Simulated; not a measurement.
Starting geometry of a relaxation: C3H9Ga (intended: SMILES C[CH](C)[GaH2]), positions of C2 and Ga4 exchanged.

```xyz
13

C     -0.2151     1.2487    -0.4250
C      1.7189    -0.5246     0.6260
C     -1.0695    -1.0698    -0.0353
Ga    -0.2620     0.0740     0.5108
H     -1.0407     1.9536    -0.2498
H     -0.3232     0.8428    -1.4578
H      0.7542     1.7872    -0.3463
H     -0.5663     0.3802     1.5200
H     -1.7536    -1.5073     0.7306
H     -0.3695    -1.8613    -0.3991
H     -1.6581    -0.6675    -0.8878
H      2.1511    -1.2449    -0.7153
H      2.6339     0.5888     1.1291
```
Charge 0, spin multiplicity 1.

Question: What does the optimisation end at, by PBE0/def2-TZVP, restricted?

Answer: After 61 energy evaluations the energy has fallen by 446.3 kcal/mol and it rearranges, SMILES C[CH2][GaH][CH3]. Against the start: No longer counted as bonds: C1–Ga4 (1.50 → 2.99 Å). Newly counted as bonds: C1–C2 (2.83 → 1.52 Å), C2–H12 (1.58 → 1.10 Å), C2–H13 (1.53 → 1.10 Å). The end point (Cs): minimum.

Final geometry:
```xyz
13

C      1.1785     1.8730    -0.3668
C      0.9039     0.3740    -0.3770
C     -1.3539    -2.1080     0.4271
Ga    -0.8412    -0.2041     0.3600
H      1.1540     2.2806     0.6473
H      0.4317     2.4239    -0.9446
H      2.1589     2.1152    -0.7897
H     -1.8557     0.8783     0.9113
H     -1.5480    -2.4074     1.4613
H     -0.5898    -2.7680     0.0137
H     -2.2853    -2.2664    -0.1242
H      0.9669    -0.0248    -1.3973
H      1.6802    -0.1664     0.1790
```

The intended structure (SMILES C[CH](C)[GaH2]) lies 9.95 kcal/mol higher at this level. Bonds are judged by distance (1.2 times the sum of covalent radii, 1.32 for bridging hydrogen, 1.5 where pieces are held stiffly; atoms across a flat four-ring of two O, N, S or halogen bridges, and doubly bridged s-block atoms, are not joined).
